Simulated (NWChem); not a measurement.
```tsv
	SMILES	formula	geometry optimised at
A	N[Si]F	SiNH2F, singlet	PBE0/def2-SVP
B	[F][Sn][NH2]	SnNH2F, singlet	PBE0/def2-SVP
C	[F][Pb][NH2]	PbNH2F, singlet	PBE0/def2-SVP
D	[CH3][Mg][Br]	CH3BrMg	PBE0/def2-SVP
```

Problem. Rank by lowest singlet excitation energy, lowest first, as NWChem gives it at PBE/def2-SVPD, TDA; def2 core potentials past Kr. Flexible species stand in one conformer each, which need not be the lowest.

Solution. C (4.41 eV), B (4.79 eV), D (5.06 eV), A (5.42 eV)
